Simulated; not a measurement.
Input (RI-MP2/aug-cc-pVQZ):
A basis named .json is the Basis Set Exchange file of that set.

Input:
```yaml
crystal:
  periodic: [false, false, false]
  atoms:
    - {symbol: B, position_ang: [-1.14843013, -0.20711146, -0.57074051]}
    - {symbol: H, position_ang: [-2.11309867, -0.00850657, 0.29779315]}
    - {symbol: H, position_ang: [-1.98906154, 0.74003706, -0.22342433]}
    - {symbol: H, position_ang: [-1.35046174, -0.84431374, -1.53393370]}
    - {symbol: O, position_ang: [1.23993208, 0.13546234, 0.48961728]}
    - {symbol: C, position_ang: [0.21255265, 0.01077363, 0.06605486]}
basis:
  gaussian:
    orbitals: aug-cc-pVQZ
    fitting: {mean_field: def2-universal-jkfit, correlation: aug-cc-pVQZ-RIFIT.json}
total_charge: 1
magnetization: {spin_polarized: true, initial_magnetization: 1}
correlation: {method: mp2, electrons: outside_noble_gas}
```

Output:

```
Functional definition: HF
integrals: 0.46 GiB planned
281 factors; integrals over basis functions are off by at most 5.0e0 eV
mean field: 1.16 GiB planned
mean field evaluation 1: about -3772.5155 eV, gradient 3.6e1 eV
mean field evaluation 2: about -3774.9817 eV, gradient 3.1e1 eV
mean field evaluation 4: about -3778.1218 eV, gradient 1.6e0 eV
mean field evaluation 8: about -3778.1766 eV, gradient 1.2e-2 eV
mean field evaluation 16: about -3774.0595 eV, gradient 3.9e-2 eV
mean field -3778.17656693 eV, -138.8454278947 hartree, gradient 3.1e-6 eV, S^2 0.773482; 2 other end points of the search recorded, 0 dependent functions left out
3 core orbitals not correlated
744 factors; their error is unknown
reference -3778.17656693 eV, -138.8454278947 hartree; 8, 7 occupied and 367, 368 virtual orbitals, 744 factors
second order -13.77000417 eV of doubles, -0.00000000 eV of singles
Total energy: -3791.94657111 eV, -139.3514662145 hartree
```
